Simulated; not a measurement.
Two members of one family (GaF3 adduct), computed with an electronic-structure code in the gas phase; def2 core potentials for Te, no spin–orbit coupling. Binding counts from free atoms in the multiplicity of their measured ground term, without zero-point energy. The structures are stationary points that may keep the symmetry of their start.

First: Ga(OMe2)F3 (singlet, charge 0, PBE-D4/def2-SVP geometry).

```xyz
13

Ga   -0.250   -1.697   -0.671
O     0.281    0.192   -0.125
C     0.849    0.354    1.186
C    -0.563    1.262   -0.584
H     1.468   -0.546    1.358
H     0.050    0.427    1.953
H     1.482    1.266    1.201
H    -1.441    1.385    0.086
H     0.026    2.202   -0.623
H    -0.891    0.972   -1.599
F    -0.558   -1.367   -2.382
F    -1.679   -1.937    0.345
F     1.227   -2.515   -0.144
```

```json
{"level": "PBE-D4/def2-SVP", "HOMO (eV)": "-7.85", "LUMO (eV)": "-1.45", "gap (eV)": "6.40", "binding per atom (eV)": "4.00"}
{"level": "PBE-D4/def2-TZVP", "HOMO (eV)": "-8.01", "LUMO (eV)": "-1.74", "gap (eV)": "6.27", "binding per atom (eV)": "3.95"}
{"level": "PBE0-D4/def2-SVP", "HOMO (eV)": "-9.64", "LUMO (eV)": "-0.44", "gap (eV)": "9.21", "binding per atom (eV)": "3.90"}
{"level": "PBE0-D4/def2-TZVP", "HOMO (eV)": "-9.70", "LUMO (eV)": "-0.67", "gap (eV)": "9.03", "binding per atom (eV)": "3.85"}
{"level": "ωB97X-V/def2-TZVP", "HOMO (eV)": "-12.21", "LUMO (eV)": "1.51", "gap (eV)": "13.72", "binding per atom (eV)": "3.89"}
```

Second: Ga(TeMe2)F3 (singlet, charge 0, PBE-D4/def2-SVP geometry).

```
atom   x (Å)   y (Å)   z (Å)
 Ga1  -1.107   0.962  -1.380
 Te2   1.279   0.625  -0.118
  C3   1.078  -1.518  -0.405
  C4   0.150   0.639   1.738
  H5  -0.005  -1.727  -0.330
  H6   1.670  -2.045   0.365
  H7   1.454  -1.751  -1.417
  H8  -0.776   0.073   1.527
  H9   0.756   0.186   2.541
 H10  -0.085   1.695   1.964
 F11  -0.855   0.676  -3.111
 F12  -1.639   2.574  -0.861
 F13  -1.920  -0.388  -0.512
```

Task: Estimate how these quantities change from the first to the second (second minus first).

Result: 
```json
{"level": "PBE-D4/def2-SVP", "Δ HOMO (eV)": "1.03", "Δ LUMO (eV)": "-0.92", "Δ gap (eV)": "-1.95", "Δ binding per atom (eV)": "-0.24"}
{"level": "PBE-D4/def2-TZVP", "Δ HOMO (eV)": "1.05", "Δ LUMO (eV)": "-0.80", "Δ gap (eV)": "-1.86", "Δ binding per atom (eV)": "-0.21"}
{"level": "PBE0-D4/def2-SVP", "Δ HOMO (eV)": "1.54", "Δ LUMO (eV)": "-1.15", "Δ gap (eV)": "-2.69", "Δ binding per atom (eV)": "-0.23"}
{"level": "PBE0-D4/def2-TZVP", "Δ HOMO (eV)": "1.55", "Δ LUMO (eV)": "-1.06", "Δ gap (eV)": "-2.61", "Δ binding per atom (eV)": "-0.20"}
{"level": "ωB97X-V/def2-TZVP", "Δ HOMO (eV)": "1.88", "Δ LUMO (eV)": "-1.24", "Δ gap (eV)": "-3.12", "Δ binding per atom (eV)": "-0.22"}
```

Wall time of the runs with 13 atoms in the input: PBE-D4/def2-SVP single point (2 runs), 1.6 to 1.9 s each; PBE0-D4/def2-SVP single point (2 runs), 2.1 to 3.6 s each; PBE-D4/def2-TZVP single point (4 runs), 2.8 to 21 s each; PBE-D4/def2-SVP relaxation (2 runs), 11 to 12 s each; wB97X-V/def2-TZVP single point (2 runs), 12 to 18 s each; PBE0-D4/def2-TZVP single point (6 runs), 8 to 93 s each. They ran on 4 threads of Arm Neoverse V1 or Arm Neoverse V2. Launch command: `dft run in.yaml --threads 4 --pin off --events-out ev --progress --plain --max-ram 4787MiB`. Each time covers all that its run computed. The hosts were shared with other jobs. The program was a development build.
